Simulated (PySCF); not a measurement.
**SMILES O=S(=O)(Cl)c1cc(F)cs1, C4H2ClFO2S2**

Geometry:
```csv
atom,x (Å),y (Å),z (Å)
O1,-2.563,-0.258,1.599
S2,-2.134,-0.213,0.242
O3,-2.580,-1.193,-0.688
Cl4,-2.674,1.601,-0.497
C5,-0.386,-0.074,0.189
C6,0.446,-0.394,-0.838
C7,1.781,-0.096,-0.491
F8,2.808,-0.319,-1.311
C9,1.925,0.438,0.758
S10,0.412,0.587,1.550
H11,0.129,-0.821,-1.771
H12,2.837,0.739,1.232
```

Method: GIAO B3LYP/pcSseg-1 magnetisability, rotational g tensor and spin-rotation constants, non-relativistic, gas phase in PySCF 2.14.0. Geometry: GFN2-xTB.

Give the nuclear spin-rotation constants along the inertial axes (H = +C I·J) beside the isotropic shieldings.

Rotational constants 1.6369, 0.5627, 0.5205 GHz. A star marks the isotopologue with that one atom substituted, in its own axes.
| atom | isotope | Caa (kHz) | Cbb (kHz) | Ccc (kHz) | mean (kHz) | σ (ppm) |
| --- | --- | --- | --- | --- | --- | --- |
| Cl4 | 35Cl | 1.071 | 0.403 | 0.120 | 0.532 | 248.2 |
| F8 | 19F | 2.007 | 0.735 | 0.227 | 0.990 | 298.4 |
| H11 | 1H | -0.145 | 0.050 | -0.058 | -0.051 | 24.4 |
| H12 | 1H | 0.050 | -0.024 | -0.057 | -0.010 | 24.8 |
| O1 | 17O* | -0.572 | -0.171 | -0.129 | -0.291 | 30.2 |
| S2 | 33S* | 0.808 | 0.167 | 0.222 | 0.399 | 178.5 |
| C5 | 13C* | 0.730 | 0.231 | 0.122 | 0.361 | 22.7 |
| C6 | 13C* | 0.651 | 0.218 | 0.080 | 0.316 | 56.1 |
| C7 | 13C* | 0.781 | 0.207 | 0.145 | 0.378 | 13.8 |
| C9 | 13C* | 0.692 | 0.188 | 0.088 | 0.323 | 58.1 |
| S10 | 33S* | 0.612 | 0.229 | 0.151 | 0.331 | 283.4 |

For the geometry as given, no vibrational averaging.

Cost: the PySCF run behind this (12 atoms in its input) took 59 s of wall time on one thread of Arm Neoverse V1, with a peak memory of 0.96 GiB. The host was shared with other jobs.
